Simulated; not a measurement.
A made-up structure of C$_{2}$H$_{5}$NSi, singlet:

```xyz
9
angstrom
C -0.1188 1.4607 -0.9347
Si 0.1621 -0.0549 0.0882
N 1.2747 -0.8505 0.9519
C -0.0933 -1.6105 0.9548
H 0.8060 2.0389 -0.9776
H -0.9104 2.0688 -0.4932
H -0.3383 0.3441 -1.1794
H -0.5997 -1.6623 1.9186
H -0.0987 -2.5698 0.4371
```

It is relaxed with PBE-D4/def2-SVP and then PBE0-D4/def2-TZVP. Atoms count as bonded within 1.22 times the sum of their covalent radii (H–H: 0.88 Å). The end point is not checked to be a true minimum.

**Question.** Does its bonding change? (Judge from chemistry; the calculation decides.)

**Answer.** Computed: Yes. Formed: none; broken: Si2–C4, Si2–H7.

Where it ends: The first stage lowers the energy by 5.03 eV in 30 steps. It ends as C₂H₅NSi ([CH2][N][Si][CH3]):
| atom | x (Å) | y (Å) | z (Å) |
| --- | --- | --- | --- |
| C1 | 0.0420 | 1.3762 | -0.8260 |
| Si2 | 0.8907 | 0.8183 | 0.7913 |
| N3 | 0.2631 | -0.7271 | 0.8600 |
| C4 | -0.1136 | -1.8999 | 1.0630 |
| H5 | 0.4439 | 2.3360 | -1.1570 |
| H6 | -1.0315 | 1.5014 | -0.6488 |
| H7 | 0.1667 | 0.6427 | -1.6267 |
| H8 | -1.0210 | -2.1234 | 1.6347 |
| H9 | 0.4433 | -2.7598 | 0.6750 |

Labels in which every atom is bracketed show which atoms are joined, not bond orders.

For scale, one of the runs: PBE0-D4/def2-TZVP relaxation, 160 basis functions, launched by `dft run in.yaml --threads 2 --pin off --events-out ev --progress --plain --max-ram 4352MiB`. Hardware: 2 CPU threads of an Intel Xeon Platinum 8259CL, shared host. Wall time about 3.2 min.
